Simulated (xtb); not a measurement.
C₂H₄N (SMILES C1C[N-]1), charge -1, singlet, from a rough starting geometry; GFN2-xTB (xtb).

The xtb input:
```
$ xtb mol.xyz --gfn 2 --chrg -1 --opt vtight --json

# file mol.xyz
7

C      0.00008710    -0.02332600     0.75711204
N     -0.01722845     1.30888359     0.00887482
C      0.02548029    -0.06061591    -0.68534617
H     -0.87757563    -0.24587231     1.33777820
H     -0.91904722    -0.23698535    -1.27270027
H      0.91855281    -0.32956365     1.28554708
H      0.89122944    -0.32355331    -1.27287900
```

What the program printed (banner, timings and long lists left out):

```
   ID    Z sym.   atoms
    1    6 C      1, 3
    2    7 N      2
    3    1 H      4-7

           -------------------------------------------------
          |                Calculation Setup                |
           -------------------------------------------------

           -------------------------------------------------
          |                 G F N 2 - x T B                 |
           -------------------------------------------------

          ...................................................
          :                      SETUP                      :
          :.................................................:
          :  # basis functions                  16          :
          :  # atomic orbitals                  16          :
          :  # shells                           10          :
          :  # electrons                        18          :
          :  max. iterations                   250          :
          :  Hamiltonian                  GFN2-xTB          :
          :  restarted?                      false          :
          :  GBSA solvation                  false          :
          :  PC potential                    false          :
          :  electronic temp.          300.0000000     K    :
          :  accuracy                    1.0000000          :
          :  -> integral cutoff          0.2500000E+02      :
          :  -> integral neglect         0.1000000E-07      :
          :  -> SCF convergence          0.1000000E-05 Eh   :
          :  -> wf. convergence          0.1000000E-03 e    :
          :  Broyden damping             0.4000000          :
          :  net charge                         -1          :
          :  unpaired electrons                  0          :
          ...................................................

 iter      E             dE          RMSdq      gap      omega  full diag
   1     -9.3321320 -0.933213E+01  0.400E+00    6.93       0.0  T
   2     -9.3953681 -0.632361E-01  0.259E+00    5.18       1.0  T
   3     -9.4060150 -0.106469E-01  0.127E+00    5.53       1.0  T
   4     -9.4061049 -0.898917E-04  0.134E-01    5.35       1.0  T
   5     -9.4061352 -0.303391E-04  0.339E-02    5.37       1.1  T
   6     -9.4061373 -0.202225E-05  0.148E-02    5.36       2.5  T
   7     -9.4061373 -0.374409E-07  0.442E-03    5.36       8.5  T
   8     -9.4061374 -0.875223E-07  0.121E-03    5.36      31.3  T
   9     -9.4061374 -0.849454E-10  0.742E-05    5.36     509.2  T
[...]
         :: total energy              -9.305206639956 Eh    ::
 * total energy  :    -9.3052066 Eh     change       -0.8526513E-13 Eh
 * total energy  :    -9.3208656 Eh     change       -0.1565893E-01 Eh
 * total energy  :    -9.3250253 Eh     change       -0.4159701E-02 Eh
 * total energy  :    -9.3260726 Eh     change       -0.1047329E-02 Eh
 * total energy  :    -9.3261249 Eh     change       -0.5224785E-04 Eh
 * total energy  :    -9.3261308 Eh     change       -0.5956528E-05 Eh
 * total energy  :    -9.3261328 Eh     change       -0.2002457E-05 Eh
 * total energy  :    -9.3261329 Eh     change       -0.1116591E-06 Eh
 * total energy  :    -9.3261329 Eh     change       -0.8816293E-08 Eh
   *** GEOMETRY OPTIMIZATION CONVERGED AFTER 9 ITERATIONS ***
         :: total energy              -9.326132931344 Eh    ::
[...]

     #   Z          covCN         q      C6AA      α(0)
     1   6 C        3.726     0.065    19.581     6.318
     2   7 N        1.818    -0.636    39.033     9.257
     3   6 C        3.726     0.065    19.582     6.318
     4   1 H        0.919    -0.124     6.478     3.981
     5   1 H        0.919    -0.124     6.478     3.981
     6   1 H        0.919    -0.124     6.479     3.981
     7   1 H        0.919    -0.124     6.478     3.981

 Mol. C6AA /au·bohr⁶  :        637.108668
 Mol. C8AA /au·bohr⁸  :      12585.509601
 Mol. α(0) /au        :         37.816158

Wiberg/Mayer (AO) data.
largest (>0.10) Wiberg bond orders for each atom

 ---------------------------------------------------------------------------
     #   Z sym  total        # sym  WBO       # sym  WBO       # sym  WBO
 ---------------------------------------------------------------------------
     1   6 C    3.905 --     2 N    1.050     3 C    0.977     4 H    0.937
                             6 H    0.937
     2   7 N    2.268 --     1 C    1.050     3 C    1.050
     3   6 C    3.905 --     2 N    1.050     1 C    0.977     7 H    0.937
                             5 H    0.937
     4   1 H    0.985 --     1 C    0.937
     5   1 H    0.985 --     3 C    0.937
     6   1 H    0.985 --     1 C    0.937
     7   1 H    0.985 --     3 C    0.937
 ---------------------------------------------------------------------------

Topologies differ in total number of bonds
Writing topology from bond orders to xtbtopo.mol

molecular dipole:
                 x           y           z       tot (Debye)
 q only:       -0.035      -1.193      -0.040
   full:       -0.051      -1.846      -0.038       4.696
molecular quadrupole (traceless):
                xx          xy          yy          xz          yz          zz
 q only:        1.689      -0.093      -1.708      -0.020      -0.072       0.019
  q+dip:        3.475      -0.210      -4.481      -0.029      -0.105       1.006
   full:        3.115      -0.203      -4.560      -0.021      -0.104       1.446

optimized geometry written to: xtbopt.xyz

           -------------------------------------------------
          | TOTAL ENERGY               -9.326132931344 Eh   |
          | GRADIENT NORM               0.000027355657 Eh/α |
          | HOMO-LUMO GAP               7.188048510030 eV   |
           -------------------------------------------------

normal termination of xtb
```
